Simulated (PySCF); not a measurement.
4-thiophen-2-ylbenzaldehyde (C₁₁H₈OS), SMILES c1cc(-c2sccc2)ccc1C=O. Atoms are numbered in the order given.

```xyz
21

O      4.9000     0.6142     0.4558
C      4.1901     0.1495    -0.4077
C      2.7159     0.0645    -0.3325
C      1.9793    -0.4928    -1.3881
C      0.5930    -0.5741    -1.3204
C     -0.1037    -0.0989    -0.1895
C     -1.5636    -0.1867    -0.1221
C     -2.4433    -0.7074    -1.0545
C     -3.8066    -0.6288    -0.6567
C     -3.9628    -0.0481     0.5784
S     -2.4480     0.4082     1.2667
C      0.6498     0.4603     0.8675
C      2.0329     0.5413     0.7988
H      4.6283    -0.2612    -1.3555
H      2.5040    -0.8662    -2.2724
H      0.0425    -1.0108    -2.1542
H     -2.1222    -1.1374    -2.0029
H     -4.6395    -0.9884    -1.2619
H     -4.8865     0.1376     1.1240
H      0.1370     0.8359     1.7559
H      2.6166     0.9732     1.6143
```

Geometry optimised at B3LYP-D3(BJ)/def2-SVP. The values are those of a single conformer.

Level of theory: PBE/def2-SVP in PySCF.

ESP charges are fitted to the potential on shells at 1.4 to 2.0 van der Waals radii. Atomic charges (e):

```csv
atom,Mulliken,IAO,meta-Löwdin,ESP fit,Löwdin
O1,-0.16,-0.36,-0.36,-0.40,-0.12
C2,…,0.22,0.23,0.38,0.08
C3,-0.01,-0.06,-0.04,-0.04,-0.09
C4,…,-0.13,-0.09,-0.16,0.00
C5,…,-0.14,-0.11,-0.17,-0.02
C6,0.16,0.02,0.02,0.15,-0.02
C7,…,-0.14,-0.11,-0.07,-0.18
C8,…,-0.17,-0.13,-0.04,-0.06
C9,0.03,-0.17,-0.13,-0.27,-0.07
C10,-0.07,-0.30,-0.22,-0.13,-0.19
S11,0.11,0.33,0.26,0.02,0.44
C12,…,-0.15,-0.11,-0.18,-0.03
C13,…,-0.11,-0.08,-0.05,0.01
H14,-0.03,0.08,0.05,-0.02,-0.01
H15,…,0.15,0.11,0.13,0.03
H16,-0.02,0.14,0.11,0.13,0.03
H17,…,0.15,0.12,0.12,0.03
H18,0.00,0.16,0.12,0.18,0.04
H19,…,0.17,0.13,0.18,0.03
H20,0.00,0.14,0.11,0.14,0.03
H21,…,0.16,0.12,0.12,0.04
```

**Question.** Some entries are withheld; supply them. (An estimate is asked for; the answer gives what the named calculation found.)

**Answer.** 
- C2, Mulliken: 0.13
- C4, Mulliken: 0.01
- C5, Mulliken: -0.03
- C7, Mulliken: -0.13
- C8, Mulliken: 0.01
- C12, Mulliken: -0.04
- C13, Mulliken: 0.02
- H15, Mulliken: -0.01
- H17, Mulliken: 0.00
- H19, Mulliken: 0.05
- H21, Mulliken: 0.00

Computed Mayer and Wiberg (Löwdin basis) orders of the bonds:
| bond | Mayer | Wiberg |
|---|---|---|
| O1–C2 | 2.14 | 2.28 |
| C2–C3 | 0.99 | 1.12 |
| C3–C4 | 1.31 | 1.38 |
| C4–C5 | 1.40 | 1.50 |
| C5–C6 | 1.33 | 1.36 |
| C6–C7 | 1.11 | 1.15 |
| C7–C8 | 1.49 | 1.53 |
| C8–C9 | 1.27 | 1.34 |
| C9–C10 | 1.52 | 1.62 |
| C7–S11 | 1.13 | 1.26 |
| C10–S11 | 1.17 | 1.34 |
| C6–C12 | 1.29 | 1.35 |
| C3–C13 | 1.32 | 1.36 |
| C12–C13 | 1.41 | 1.52 |
| C2–H14 | 0.93 | 0.91 |
| C4–H15 | 0.97 | 0.92 |
| C5–H16 | 0.98 | 0.92 |
| C8–H17 | 0.97 | 0.93 |
| C9–H18 | 0.98 | 0.93 |
| C10–H19 | 0.96 | 0.96 |
| C12–H20 | 0.97 | 0.92 |
| C13–H21 | 0.98 | 0.92 |
